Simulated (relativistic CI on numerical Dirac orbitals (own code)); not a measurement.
## What each ingredient does to the levels of Sg⁶³⁺

Base calculation: Dirac-Coulomb-Breit CI, KLI orbitals optimised for each configuration, QED by a radiative potential, unscaled Slater integrals.

Configurations in the expansion (outside the closed core [Ar] 3d10): 4s2.4p6.4d7, 4s2.4p6.4d6.4f, 4s2.4p5.4d8, 4s2.4p5.4d7.4f, 4s.4p6.4d8, 4s.4p6.4d7.4f, 4s2.4p6.4d6.5s, 4s2.4p6.4d5.4f.5s, 4s2.4p6.4d6.5p, 4s2.4p5.4d7.5s, 4s2.4p6.4d6.5f, 4s2.4p6.4d5.5s.5p, 4p6.4d8.4f, 4s2.4p6.4d6.6s, 4s.4p6.4d7.5s, 4p6.4d9, 4p5.4d10, 4p5.4d9.4f, 4s2.4p6.4d5.5s2, 4s2.4p6.4d4.4f.5s2, 4s2.4p5.4d5.4f.5s2, 4s.4p6.4d5.4f.5s2, 4p6.4d8.5s, 4p5.4d9.5s, 4p5.4d8.4f.5s, 4p6.4d7.5s2, 4p6.4d6.4f.5s2, 4p5.4d8.5s2, 4p5.4d7.4f.5s2. Double excitations out of closed p, d and f shells are left out; levels of such configurations are missing from the list, as are those of other unlisted configurations, and high levels can miss mixing partners.

Variants: (1) Breit term removed; (2) one mean potential for all configurations. Shifts of the energy above 4s2.4p6.4d7 4F_9/2, in eV, for the lowest level and the first level of each name with at least 55 % of one term (blank where a level changes its place among those of its configuration and J or its character, or is not in the variant):

```json
{"Level": "4s2.4p6.4d7 4F_9/2", "Base": "0.000", "Δ(1)": "0.000", "Δ(2)": "0.000"}
{"Level": "4s2.4p6.4d7 4F_7/2", "Base": "114.164", "Δ(1)": "+1.594", "Δ(2)": "+0.005"}
{"Level": "4s2.4p6.4d7 4P_5/2", "Base": "122.649", "Δ(1)": "+1.435", "Δ(2)": "+0.003"}
{"Level": "4s2.4p6.4d7 2H_11/2", "Base": "124.175", "Δ(1)": "+2.183", "Δ(2)": "+0.003"}
{"Level": "4s2.4p6.4d7 2F_7/2", "Base": "129.619", "Δ(1)": "+1.738", "Δ(2)": "+0.002"}
{"Level": "4s2.4p6.4d7 2D_3/2", "Base": "145.566", "Δ(1)": "+1.187", "Δ(2)": "-0.001"}
{"Level": "4s2.4p6.4d7 4F_5/2", "Base": "233.215", "Δ(1)": "+3.217", "Δ(2)": "+0.009"}
{"Level": "4s2.4p5.4d8 4G°_11/2", "Base": "421.927", "Δ(1)": "+2.905", "Δ(2)": "-0.264"}
```

At this charge energies of transitions that change n are usually good to better than 1 %, and those within a shell (Δn = 0) to a few per cent.

Ionisation energy from the two ground configurations alone: base 4360.45 eV; Breit term removed 4363.55 eV. The NIST ASD value (theoretical) is 4360 eV.

LS names give the leading component of a level, which can be under half, so a name can repeat, a term be missing and a line seem to break the LS rules.

Cost: 3 timed runs behind this needed 19 to 21 s of wall time each, on one thread of Arm Neoverse N1. The hosts were shared, so the times are rough.
